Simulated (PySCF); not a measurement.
Molecule: SMILES N#C[SiH2]N[SiH3], CH$_{6}$N$_{2}$Si$_{2}$.

Mapped SMILES: `[N:1]#[C:2][SiH2:3][NH:4][SiH3:5]` (H(Xn): hydrogen on atom n).

Spin–spin couplings on one PBE0-D3(BJ)/def2-SVP geometry, PySCF 2.14.0 with density-fitted response routines, gas phase, non-relativistic, equivalent pairs averaged (spin–dipole term only in couplings to heteroatoms); isotopes 29Si, 1H, 15N, 13C; basis pcJ-1.

Problem. How do the couplings (Hz) change with the functional? Times are CPU seconds on 1 thread of an Arm Neoverse V2, shared host.

Solution. 
```tsv
functional	functions	1J(Si3,H(Si3))	1J(Si5,H(Si5))	1J(N4,H(N4))	1J(C2,Si3)	1J(Si3,N4)	1J(N1,C2)	1J(N4,Si5)	core-s
LDA	203	-215.8	-186.8	-64.7	-48.4	7.9	-3.9	3.9	13
PBE	203	-238.1	-207.1	-71.4	-55.6	10.8	-6.5	6.5	21
KT2	203	-271.9	-235.5	-76.9	-50.0	9.9	-1.0	6.4	21
PBE0	203	-247.2	-214.8	-74.0	-67.4	15.9	-12.8	10.9	29
B97-2	203	-256.0	-226.2	-71.3	-79.3	20.5	-12.6	15.9	31
BHandHLYP	203	-279.2	-243.1	-82.8	-82.9	22.0	-24.9	16.0	31
CAM-B3LYP	203	-261.4	-226.7	-77.0	-70.4	17.4	-15.6	12.0	44
``` Left out for a near triplet instability: HF/pcJ-1.
